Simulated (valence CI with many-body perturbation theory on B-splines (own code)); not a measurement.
**Energy levels of Db LV**

Computed by valence CI with perturbative core correlation (CI+MBPT): five valence electrons over a frozen Dirac-Fock core [Kr] 4d10, a basis of 7 s, 7 p, 7 d, 7 f, 4 g, 2 h functions for each j, with the one-electron correlation potential Σ1, the two-electron term Σ2, the three-electron term Σ3, Breit, model QED; selected CI, second order for the rest, scaled by the run's own slope (own B-spline code, finite nucleus).

No measured spectrum was set against this ion. As an estimate, large intervals hold to a few tenths of a per cent, small ones and those within an open d or f shell to about a per cent. Among the levels kept, up to 920 cm⁻¹ of a level comes from second order outside the variational space, and about a tenth of that is noise between levels of different J, which matters for small intervals. Only levels of the ground parity were solved; by the run's estimate the other parity begins above the list, which can be wrong where configurations are misplaced. The start configuration was taken from a lighter ion of the sequence.

Levels 1 to 45 of 193, with energies above the lowest level, (4f5/2^5) J=5/2. "Leading %" is the weight of the configuration and term that name the level; weights of strongly mixed levels are sums over their largest components and can fall short. In the jj column 3d3/2^4 stands for four electrons in 3d with j = 3/2. Lifetimes count E1, E2, E3, M1 and M2 decay at the calculated energies, and are blank where another channel may lead or the interval is too uncertain; long ones can be off by a factor of two.

| No. | Configuration | Term | J | E (cm⁻¹) | Leading % | Lifetime | Second component | Leading jj |
| --- | --- | --- | --- | --- | --- | --- | --- | --- |
| 1 | 4f5 | 4G° | 5/2 | 0 | 34 |  | 22 % 4f5 2F° | 4f5/2^5 (97 %) |
| 2 | 4f5 | 4G° | 7/2 | 203540 | 39 | 3.16 μs | 38 % 4f5 6H° | 4f5/2^4 4f7/2 (97 %) |
| 3 | 4f5 | 6H° | 5/2 | 216550 | 31 | 3.67 μs | 15 % 4f5 4D° | 4f5/2^4 4f7/2 (96 %) |
| 4 | 4f5 | 4F° | 3/2 | 224610 | 38 | 6.04 μs | 29 % 4f5 6F° | 4f5/2^4 4f7/2 (98 %) |
| 5 | 4f5 | 4D° | 1/2 | 243110 | 36 | 3.23 ms | 33 % 4f5 6F° | 4f5/2^4 4f7/2 (95 %) |
| 6 | 4f5 | 2L° | 15/2 | 249460 | 30 |  | 23 % 4f5 2K° | 4f5/2^4 4f7/2 (98 %) |
| 7 | 4f5 | 2H° | 9/2 | 258620 | 23 | 285 μs | 19 % 4f5 6H° | 4f5/2^4 4f7/2 (93 %) |
| 8 | 4f5 | 2I° | 11/2 | 271550 | 20 | 30.1 ms | 20 % 4f5 4I° | 4f5/2^4 4f7/2 (95 %) |
| 9 | 4f5 | 2K° | 13/2 | 277600 | 23 | 5.17 ms | 21 % 4f5 4L° | 4f5/2^4 4f7/2 (94 %) |
| 10 | 4f5 | 2G° | 7/2 | 294090 | 20 | 51.6 μs | 15 % 4f5 6F° | 4f5/2^4 4f7/2 (88 %) |
| 11 | 4f5 | 2H° | 9/2 | 318500 | 18 | 223 μs | 17 % 4f5 2G° | 4f5/2^4 4f7/2 (89 %) |
| 12 | 4f5 | 2D° | 5/2 | 336340 | 19 | 25.7 μs | 17 % 4f5 2F° | 4f5/2^4 4f7/2 (92 %) |
| 13 | 4f5 | 2H° | 11/2 | 348540 | 24 | 389 μs | 21 % 4f5 4G° | 4f5/2^4 4f7/2 (89 %) |
| 14 | 4f5 | 4P° | 3/2 | 357790 | 26 | 144 μs | 20 % 4f5 2P° | 4f5/2^4 4f7/2 (96 %) |
| 15 | 4f5 | 6H° | 9/2 | 439340 | 39 | 1.70 μs | 19 % 4f5 4G° | 4f5/2^3 4f7/2^2 (94 %) |
| 16 | 4f5 | 6F° | 5/2 | 449860 | 34 | 1.57 μs | 25 % 4f5 2F° | 4f5/2^3 4f7/2^2 (96 %) |
| 17 | 4f5 | 4D° | 7/2 | 454780 | 28 | 28.6 μs | 20 % 4f5 2F° | 4f5/2^4 4f7/2 (86 %) |
| 18 | 4f5 | 4M° | 15/2 | 458430 | 35 | 3.57 μs | 32 % 4f5 4I° | 4f5/2^3 4f7/2^2 (98 %) |
| 19 | 4f5 | 6F° | 7/2 | 462150 | 22 | 2.13 μs | 19 % 4f5 2G° | 4f5/2^3 4f7/2^2 (89 %) |
| 20 | 4f5 | 4F° | 3/2 | 462570 | 46 | 2.39 μs | 32 % 4f5 6F° | 4f5/2^3 4f7/2^2 (97 %) |
| 21 | 4f5 | 6H° | 11/2 | 463660 | 40 |  | 24 % 4f5 4K° | 4f5/2^3 4f7/2^2 (91 %) |
| 22 | 4f5 | 2P° | 1/2 | 466510 | 49 | 2.32 μs | 45 % 4f5 6F° | 4f5/2^3 4f7/2^2 (95 %) |
| 23 | 4f5 | 4L° | 13/2 | 470910 | 31 | 3.93 μs | 28 % 4f5 6H° | 4f5/2^3 4f7/2^2 (93 %) |
| 24 | 4f5 | 4M° | 17/2 | 475380 | 52 | 4.94 μs | 20 % 4f5 2L° | 4f5/2^3 4f7/2^2 (99 %) |
| 25 | 4f5 | 4F° | 5/2 | 488490 | 18 | 2.56 μs | 17 % 4f5 4P° | 4f5/2^3 4f7/2^2 (90 %) |
| 26 | 4f5 | 4G° | 7/2 | 494630 | 37 | 4.51 μs | 16 % 4f5 4H° | 4f5/2^3 4f7/2^2 (94 %) |
| 27 | 4f5 | 6F° | 9/2 | 498610 | 27 | 4.23 μs | 23 % 4f5 4I° | 4f5/2^3 4f7/2^2 (89 %) |
| 28 | 4f5 | 4L° | 15/2 | 505260 | 47 | 7.43 μs | 22 % 4f5 4K° | 4f5/2^3 4f7/2^2 (97 %) |
| 29 | 4f5 | 2N° | 19/2 | 507620 | 38 | 2.25 ms | 27 % 4f5 4M° | 4f5/2^3 4f7/2^2 (97 %) |
| 30 | 4f5 | 2N° | 21/2 | 508060 | 47 | 1500 s | 34 % 4f5 2O° | 4f5/2^3 4f7/2^2 (99 %) |
| 31 | 4f5 | 4P° | 3/2 | 508880 | 38 | 5.12 μs | 21 % 4f5 6P° | 4f5/2^3 4f7/2^2 (96 %) |
| 32 | 4f5 | 4H° | 9/2 | 509640 | 34 | 6.24 μs | 21 % 4f5 4G° | 4f5/2^3 4f7/2^2 (94 %) |
| 33 | 4f5 | 2M° | 17/2 | 514670 | 52 | 4.05 ms | 28 % 4f5 2L° | 4f5/2^3 4f7/2^2 (99 %) |
| 34 | 4f5 | 2H° | 11/2 | 515540 | 25 |  | 23 % 4f5 4I° | 4f5/2^3 4f7/2^2 (96 %) |
| 35 | 4f5 | 4K° | 13/2 | 516530 | 32 | 6.78 μs | 25 % 4f5 2K° | 4f5/2^3 4f7/2^2 (97 %) |
| 36 | 4f5 | 2K° | 13/2 | 522600 | 32 | 10.1 μs | 22 % 4f5 4K° | 4f5/2^3 4f7/2^2 (97 %) |
| 37 | 4f5 | 4I° | 9/2 | 532010 | 23 | 3.95 μs | 21 % 4f5 4F° | 4f5/2^3 4f7/2^2 (96 %) |
| 38 | 4f5 | 6F° | 11/2 | 532050 | 26 |  | 22 % 4f5 4G° | 4f5/2^3 4f7/2^2 (84 %) |
| 39 | 4f5 | 4G° | 5/2 | 536830 | 38 | 7.92 μs | 26 % 4f5 4F° | 4f5/2^3 4f7/2^2 (94 %) |
| 40 | 4f5 | 2K° | 15/2 | 548060 | 41 | 16.9 μs | 23 % 4f5 2L° | 4f5/2^3 4f7/2^2 (97 %) |
| 41 | 4f5 | 2F° | 7/2 | 550550 | 24 | 5.60 μs | 23 % 4f5 4F° | 4f5/2^3 4f7/2^2 (92 %) |
| 42 | 4f5 | 4G° | 5/2 | 556400 | 41 | 2.77 μs | 21 % 4f5 6P° | 4f5/2^3 4f7/2^2 (95 %) |
| 43 | 4f5 | 2H° | 11/2 | 560400 | 35 |  | 23 % 4f5 2I° | 4f5/2^3 4f7/2^2 (96 %) |
| 44 | 4f5 | 2D° | 3/2 | 567420 | 29 | 5.53 μs | 18 % 4f5 4F° | 4f5/2^3 4f7/2^2 (97 %) |
| 45 | 4f5 | 4H° | 7/2 | 567500 | 34 | 10.7 μs | 29 % 4f5 2G° | 4f5/2^3 4f7/2^2 (95 %) |

Where two levels of one J and parity lie close, their mixing, g and order are uncertain.

The ionisation energy to 4f4 3H_4 of the next ion comes out as 3155.3 eV. All 193 levels together are meant to be complete up to 1290500 cm⁻¹.

The calculation behind this took 5.9 min of wall time on one thread of Intel Xeon at 2.3 GHz. The host was shared with other jobs, which can slow a run.
